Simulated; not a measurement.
All-electron atom: Am II in [Rn] 5f7.5 7s0.5 (fractional occupations, a model configuration).

All-electron calculation, scalar-relativistic Kohn-Sham, BLYP, spin-unpolarised, spherical densities, finite nucleus; Fermi nuclear charge, rms radius 5.9048 fm. Program: a radial shooting solver on a logarithmic mesh with Libxc functionals.

Energy parts (eV):
part                       energy
total                  -826331.82
kinetic                 983924.00
electron-nucleus      -2102550.70
Hartree                 305939.37
exchange-correlation    -13644.49

Orbitals (lengths in bohr, moments of r in powers of bohr; r(max) is where P^2 peaks; r(90%) holds 90 % of the orbital's charge):
orbital  occ.  eigenvalue (eV)      <r^2>   <1/r>  r(90%)    r(max)
1s          2        -125413.6  0.0002390   130.0  0.0242  0.007663
2s          2        -23746.02   0.003553   30.67  0.0854   0.04596
2p          6        -19515.53   0.003231   25.17  0.0840   0.03962
3s          2        -6059.476    0.02276   11.27   0.207    0.1303
3p          6        -4893.610    0.02471   9.739   0.218    0.1339
3d         10        -3928.027    0.02063   9.001   0.206    0.1096
4s          2        -1574.260     0.1043   4.932   0.435    0.2896
4p          6        -1193.724     0.1227   4.304   0.474    0.3111
4d         10        -826.8232     0.1333   3.888   0.503    0.3138
4f         14        -444.2174     0.1300   3.548   0.515    0.2708
5s          2        -355.9611     0.4382   2.250   0.883    0.5966
5p          6        -236.2979     0.5603   1.932    1.00    0.6644
5d         10        -114.7369     0.7732   1.609    1.20    0.7469
6s          2         -54.8391      2.170  0.9482    1.98     1.267
6p          6         -27.3540      3.506  0.7328    2.56     1.535
7s        0.5          -8.4907      16.31  0.3262    5.53     3.321
5f        7.5          -6.5834      2.569  0.9886    2.36    0.9613

The highest occupied level is 5f at -6.583 eV. Summed over all electrons, <r^2> = 69.29 bohr^2, which gives a Langevin (diamagnetic) susceptibility term of -54.9 x 10^-6 cm^3/mol. The electron density at the nucleus is 8.756e+06 e/bohr^3 (large components only). The density falls to 0.001 e/bohr^3 at r = 4.30 bohr.

Cost: the run behind this took 0.14 s (wall time) on one thread (processor not recorded).
